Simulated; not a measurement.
Results of a calculation; reference values are marked as such.
Question: Species: Cf35+. Configuration: [Kr] 4d10 4f14 5s2 5p1. Level of theory: Dirac Kohn-Sham, BLYP, spin-unpolarised, spherical densities, finite nucleus; open shells fill j = l - 1/2 first; Fermi nuclear charge, rms radius 5.84 fm (estimated from 0.836 A^(1/3) + 0.57 fm) (a radial shooting solver on a logarithmic mesh with Libxc functionals).

Spin-orbit splittings of the eigenvalues, e(l+1/2) - e(l-1/2), with zeta = 2 splitting/(2l+1) and mean radii in bohr:

shell  occ.  splitting (eV)  zeta (eV)  <r> j=l-1/2  <r> j=l+1/2
2p        6            5271       3514      0.04098      0.05206
3p        6            1239      826.1       0.1247       0.1444
3d       10               ?          ?       0.1240       0.1297
4p        6           341.3      227.6       0.2828       0.3192
4d       10           62.41      24.96       0.3118       0.3220
4f       14           17.66      5.047       0.3017       0.3064
5p        1           112.6      75.07       0.5527       0.6054

Estimate the 3d splitting.

Answer: 242.4 eV (zeta = 96.98 eV).

The run behind this took 0.13 s of wall time on one thread (processor not recorded).
